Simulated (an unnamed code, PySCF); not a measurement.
Species: CH$_{4}$BO$_{2}$ (charge 0, doublet). It need not be the lowest isomer of its formula. SMILES: B(OC)[O]
Geometry from a B3LYP-D3(BJ)/def2-TZVP (unnamed code) optimisation:
```xyz
8

B      0.8492     0.4110     0.2236
O      1.1812     0.2729    -1.0605
O     -0.3079     0.0478     0.8223
C     -1.3501    -0.5644     0.0532
H      1.7352     0.9283     0.8630
H     -1.0044    -1.5003    -0.3893
H     -2.1738    -0.7675     0.7337
H     -1.6893     0.1052    -0.7391
```
Charge 0, spin multiplicity 2.

Wanted: atomisation energy (electronic, to ground-state atoms), in eV. Cores are frozen in the correlated levels unless marked. UHF or UKS for open shells. No spin-orbit coupling. Non-relativistic. The coupled-cluster limit lacks core correlation, which all-electron functionals hold. Basis-set limits of correlation are two-point, X^-3; Hartree-Fock from the larger set (for Q and 5 zeta extrapolated as (X+1)exp(-9√X)).

```tsv
level	program	atomisation energy (eV)
PBE-D3(BJ)/def2-TZVPD	unnamed code + dftd3	33.40
r2SCAN-D3(BJ)/def2-TZVPD	unnamed code + dftd3	32.80
B97M-V/def2-TZVPD	unnamed code	32.58
PBE0-D4/def2-TZVPD	unnamed code + dftd4	32.54
PBE0/def2-TZVP	unnamed code	[?]
PBE0/def2-QZVPP	unnamed code	32.52
r2SCAN0-D4/def2-TZVPD	unnamed code + dftd4	32.10
M06-2X/def2-TZVPD	PySCF	32.62
HSE06/def2-TZVPD	unnamed code	32.50
LC-wPBE-D3(BJ)/def2-TZVPD	unnamed code + dftd3	32.56
B2PLYP/def2-TZVPD	unnamed code	[?]
RPA@PBE/cc-pVTZ	unnamed code	[?]
SCS-MP2/cc-pV5Z	unnamed code	32.62
CCSD/STO-3G	unnamed code	31.94
CCSD(T)/CBS(cc-pVQZ,cc-pV5Z)	unnamed code	32.29
```

Task: Complete the blanks.

Result: 
- PBE0/def2-TZVP, atomisation energy (eV): 32.47
- B2PLYP/def2-TZVPD, atomisation energy (eV): 32.14
- RPA@PBE/cc-pVTZ, atomisation energy (eV): 30.12
